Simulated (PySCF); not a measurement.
# Radial density of U⁷⁵⁺ (uranium, charge +75)

r2SCAN0, [Ne] 3s2 3p5, 2P determinant. All numbers are calculated (PySCF 2.14, the spin-free X2C one-electron Hamiltonian (Gaussian nucleus), in an even-tempered Gaussian basis (17 s from 25 bohr⁻², ratio 2.5; 13 p from 33 bohr⁻², ratio 2.5; 4 d from 130 bohr⁻², ratio 2.7; 4 f from 200 bohr⁻², ratio 2.7)).

| r (bohr) | 4πr²ρ (e/bohr) | 4πr²(ρα − ρβ) |
| --- | --- | --- |
| 0.0181 | 112.8 | 2.3009 |
| 0.0304 | 149.7 | 3.5566 |
| 0.0512 | 141.4 | 0.8595 |
| 0.0861 | 60.16 | 2.8246 |
| 0.145 | 61.37 | 8.4194 |
| 0.244 | 7.283 | 1.0850 |
| 0.410 | 0.02799 | 0.0039 |

Densities and radii are taken from the X2C orbitals without a picture-change correction, which distorts them close to the nucleus.

Spin-orbit coupling, absent here, splits the open shell strongly.
